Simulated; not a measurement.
Consider the formal loss of a carbene: `[CH3][AlH][CH2]S` → `[CH2]` (triplet) + `[CH3][AlH][SH]`.

Calculated with an electronic-structure code (gas phase, PBE0-D4/def2-TZVP geometries, no zero-point term in ΔE). CCSD(T)/CBS adds triple-zeta CCSD(T) − MP2 to the extrapolated MP2 energy (def2 sets, frozen cores). This one scheme is used for every species. Triplets are unrestricted, without spin–orbit coupling. One conformer a species, not always the lowest. Close contacts that the SMILES don't draw, and that count in the energies: S···Al 2.50 Å in `[CH3][AlH][CH2]S`.

| species | SCS-MP2/def2-QZVPP energy (Eh) |
| --- | --- |
| `[CH3][AlH][CH2]S` | -720.00924 |
| `[CH2]` (triplet) | -39.06703 |
| `[CH3][AlH][SH]` | -680.81862 |

Question: Work out ΔE.

Answer: ΔE = (-39.06703) + (-680.81862) − (-720.00924) = 0.12359 Eh = +3.36 eV. CCSD(T)/CBS gives +3.28 eV.

Largest T1 diagnostic among the species: 0.011.

From PBE to PBE0 (25 % exact exchange), in def2-TZVPP and without D4, ΔE moves by −0.13 eV. At CCSD(T), def2-SVP lies −0.29 eV from the extrapolated value and def2-TZVPP −0.12 eV. In def2-TZVPP, CCSD(T) changes the Hartree–Fock value by +1.61 eV (the triples alone add +0.15 eV) and MP2 changes it by +1.74 eV.

Wall-clock times of runs on species here (3 to 11 atoms): PBE0-D4/def2-TZVPP single point (3 runs), 0.5 to 5 s each; PBE0-D4/def2-TZVP vibrational analysis (3 runs), 1.9 s to 3.6 min each. They ran on 2 threads of AMD EPYC 7R13 or Arm Neoverse V1 (where recorded). Some hosts were shared, so the times are rough. The program was a development build.
